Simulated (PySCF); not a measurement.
NICS in isomers of C6H7P3.

NICS is the negative of the GIAO shielding at a point without a nucleus: at the ring centre (0) and 1 Å above and below it (1); zz is the component along the ring normal. Level: GIAO PBE0/pcSseg-1 (PySCF, non-relativistic, gas phase) on the GFN2-xTB geometries, one conformer each. Atom numbers follow the mapped SMILES.

Question: Order these rings by mean NICS(1)zz, lowest (most negative) first (ppm).
A. ring C3–P4–C5–P6–C7–P9 in `[CH2:1]=[CH:2][c:3]1[p:4][cH:5][p:6][c:7]([CH3:8])[p:9]1`
B. ring C1–P2–C3–P4–C5–P9 in `[cH:1]1[p:2][cH:3][p:4][c:5]([CH:6]2[CH2:7][CH2:8]2)[p:9]1`
C. ring P5–P6–P7 in `[cH:1]1[cH:2][cH:3][c:4](-[p:5]2[pH:6][pH:7]2)[cH:8][cH:9]1`

Answer: C (-25.8), B (-21.9), A (-20.5).

| SMILES | ring | NICS(0) | NICS(1) | NICS(1)zz | HOMA | rms pucker (Å) | ring atoms with four or more neighbours |
| --- | --- | --- | --- | --- | --- | --- | --- |
| c1ccc(-p2[pH][pH]2)cc1 | 3-membered ring with 3 P; bonds drawn aromatic by RDKit's count | -34.6 | -11.2 | -25.8 | – | 0.00 | 0 |
| c1pcpc(C2CC2)p1 | 6-membered ring with 3 P; formal bonds all aromatic | -5.7 | -9.3 | -21.9 | 0.83 | 0.00 | 0 |
| C=Cc1pcpc(C)p1 | 6-membered ring with 3 P; formal bonds all aromatic | -5.4 | -8.9 | -20.5 | 0.77 | 0.01 | 0 |

NICS(0) gives the same order. The isotropic NICS(1) gives the same order. HOMA uses Krygowski's 1993 parameters; it is left out where a ring has a four-coordinate atom, a triple bond, no multiple bond or a kind of bond without parameters. NICS(1) and NICS(1)zz are means over the two faces.

Time and hardware: 3 timed runs behind this (PBE0/pcSseg-1 NMR shielding; inputs of 16 atoms) needed 50 s to 1.8 min of wall time each, on one thread of Arm Neoverse V1 or Intel Xeon Platinum 8488C (where recorded). Some hosts were shared with other jobs, which can slow a run.
